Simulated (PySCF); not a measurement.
Identify the compound

Molecular formula: C9H9N. Simulated spectra:

¹H NMR (400 MHz, computed): δ 7.78 (d, 1H), 7.32 (m, 1H), 7.27 (m, 1H), 7.27 (m, 1H), 7.04 (br s, 1H), 6.83 (s, 1H), 2.44 (s, 3H).

¹³C{¹H} NMR (computed): δ 138.8 (C), 131.8 (C), 127.3 (CH), 124.7 (CH), 124.3 (CH), 124.2 (CH), 116.2 (C), 114.0 (CH), 12.0 (CH3).

PySCF 2.14.0 with density-fitted response routines calculation with coordinates at the PBE0-D3(BJ)/def2-SVP level and shieldings: GIAO PBE0/pcSseg-1; non-relativistic Hamiltonian, single conformer, isolated molecule, averaged over atoms made equivalent by symmetry, fast rotation or ring inversion.

References, each an isolated molecule treated in the same way: ¹H (σ = 31.27 ppm) and ¹³C (σ = 184.41 ppm) vs TMS.

Q: Which candidate is it?
A. C#C/C(C#N)=C\CC(=C)C
B. Cn1ccc2ccccc21
C. C#C/C(C#N)=C/CC(=C)C
D. C=C1C=CC([C@@H](C)C#N)=C1
E. Cc1c[nH]c2ccccc12
F. C=C=CCc1ccncc1

A: E. 

Rings plus π bonds: 6 (2 rings in the answer). 9 carbon signals for 9 carbons: no two carbons are equivalent. Carbon types of the structure: 3 × C, 5 × CH, 1 × CH3, leaving 1 H on heteroatoms. δC 138.8, 131.8: ring-fusion aromatic carbon. δC 127.3, 124.3, 124.2, 114.0: aromatic CH. δC 124.7: aromatic CH next to a ring nitrogen. δC 116.2: substituted aromatic carbon. δH 6.83: hydrogen on an aromatic CH next to a ring nitrogen; the ring current deshields protons in the ring plane.

The others: C#C/C(C#N)=C\CC(=C)C has carbons computed at 171.1, 150.2, 123.1, 120.7, 104.4, 95.0, 78.4, 44.4, 23.5, with a different DEPT pattern; C=C=CCc1ccncc1 would give 7 carbon signals, not 9; Cn1ccc2ccccc21 would give 7 signals for carbon-bound and other non-exchanging H, not 6; C#C/C(C#N)=C/CC(=C)C has carbons computed at 171.5, 150.1, 122.9, 119.4, 104.4, 89.1, 80.1, 45.1, 23.5, with a different DEPT pattern; C=C1C=CC([C@@H](C)C#N)=C1 would give 7 signals for carbon-bound and other non-exchanging H, not 6.

The OH or NH signal is concentration- and solvent-dependent in practice; the value given is the gas-phase one. Shifts are as computed. Against solution values, carbons near 30 ppm lie about +2 ppm off and those near 130 ppm about +5 ppm. Of 1211 compounds with measured shifts, 218 miss one by over three times the rms of a fit or turn the order of signals round; such compounds aren't used in these exercises. Multiplicities follow the n + 1 count of equivalent neighbours, as no J values were calculated; m marks all less simple cases, F and P coupling included.

Cost: 6 timed runs behind this (PBE0/pcSseg-1 NMR shielding; inputs of 19 atoms) needed 40 to 64 s of wall time each (median 42 s), on one thread of Intel Xeon Platinum 8375C (where recorded). Some hosts were shared, so the times are rough.
